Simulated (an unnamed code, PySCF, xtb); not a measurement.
Isomers of C2H5NSi. Gas-phase values, no solvent. One relaxed conformer stands for each flexible species; it need not be the lowest. Strings in code marks are SMILES.

Quantity: electronic energy of isomers of C2H5NSi relative to `N#CC[SiH3]`, in kcal/mol. The restricted reference of `C=NC=[SiH2]`, `C[SiH]=C=N` and `C=CN=[SiH2]` is unstable towards unrestricted orbitals.

Level 1: M06-2X/def2-TZVP // B3LYP-D3(BJ)/def2-TZVP (PySCF)
Level 2: PBE-D3(BJ)/def2-TZVP // B3LYP-D3(BJ)/def2-TZVP (PySCF)
Level 3: frozen-core MP2/cc-pVTZ // B3LYP-D3(BJ)/def2-TZVP (unnamed code)
Level 4: GFN2-xTB (xtb)

```
species                                level 1  level 2  level 3  level 4
-------------------------------------  -------  -------  -------  -------
`NC#C[SiH3]`                              28.4     27.3     31.2      [?]
`C#C[SiH2]N`                              5.69      [?]     7.05     15.5
`C[SiH]=C=N`                              37.7     26.8     40.9     50.4
`CN=C=[SiH2]`                             40.8      [?]     46.4     38.7
`C#CN[SiH3]`                              25.4      [?]      [?]     5.11
`C=CN=[SiH2]` (C–C–N–Si torsion 55°)      31.2     25.3     33.9    -8.73
`C1=[SiH]CN1`                              [?]     35.6     51.6     47.0
`C=NC=[SiH2]` (C–N–C–Si torsion 180°)      [?]      [?]     51.4     29.6
```

Task: Fill in the missing entries.

Result: 
- `NC#C[SiH3]`, level 4: 21.4
- `C#C[SiH2]N`, level 2: 9.53
- `CN=C=[SiH2]`, level 2: 34.5
- `C#CN[SiH3]`, level 2: 28.2
- `C#CN[SiH3]`, level 3: 30.0
- `C1=[SiH]CN1`, level 1: 46.0
- `C=NC=[SiH2]` (C–N–C–Si torsion 180°), level 1: 48.2
- `C=NC=[SiH2]` (C–N–C–Si torsion 180°), level 2: 40.0
